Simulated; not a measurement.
Reactions of BrFH₂O₂Sn (`[OH][Sn]([OH])([F])[Br]`).

Isolated molecules relaxed with PBE0-D4/def2-TZVP; ΔE leaves out vibrations. CCSD(T)/CBS adds triple-zeta CCSD(T) − MP2 to the extrapolated MP2 energy (def2 sets, frozen cores). This one scheme is used for every species. Functionals use def2-TZVPP. No spin–orbit coupling; open shells (•) take unrestricted orbitals. Elements past krypton have def2 core potentials. For Br, Ge, Sn outer-core shells are correlated without core-valence functions, which leaves a few kJ/mol of doubt a bond. Scalar relativity is left out up to krypton. Each species was taken in one conformer, which may not be the lowest.

```csv
reaction,B2PLYP (kJ/mol),HF/CBS(def2) (kJ/mol),MP2/CBS(def2) (kJ/mol),CCSD(T)/CBS(def2) (kJ/mol)
`[OH][Sn]([OH])([F])[Br]` + `C[SiH2][SiH](O)Cl` → `[OH][Sn]([F])([Cl])[Br]` + `C[SiH2][SiH](O)O`,-50,-62,-46,-48
`[OH][Sn]([OH])([F])[Br]` → `[OH]`• + `[OH][Sn]([F])[Br]`•,359,246,424,392
`[OH][Sn]([OH])([F])[Br]` + `C[SiH2][SiH](O)F` → `[CH3][Sn]([OH])([OH])[F]` + `O[SiH](F)[SiH2]Br`,-4,6,-11,-7
`[OH][Sn]([OH])([F])[Br]` + `OB(O)F` → `[OH][Sn]([OH])([F])[F]` + `OB(O)Br`,117,135,115,116
`[OH][Sn]([OH])([F])[Br]` + H₂O → `[OH][Sn]([OH])([OH])[Br]` + H–F,29,37,22,25
`[OH][Sn]([OH])([F])[Br]` → `[F][Sn][Br]` + `OO`,318,349,366,349
`[OH][Sn]([OH])([F])[Br]` + `[NH2][Ge][Cl]` → `[OH][Sn]([OH])([F])[Cl]` + `[NH2][Ge][Br]`,6,5,8,7
```

Largest T1 diagnostic: 0.016, for `[OH][Sn]([F])[Br]`•.

Wall-clock times of runs on species here (2 to 13 atoms): PBE0-D4/def2-TZVPP single point (20 runs), 0.15 to 9.6 s each on 2 to 4 threads, plus one NVIDIA H100 GPU for one of the runs; PBE0-D4/def2-TZVP vibrational analysis (18 runs), 0.8 s to 6.4 min each on 2 to 4 threads. They ran on various AMD EPYC, Arm Neoverse and Intel Xeon processors (where recorded). Some hosts and some GPUs were shared with other jobs. The program was a development build.
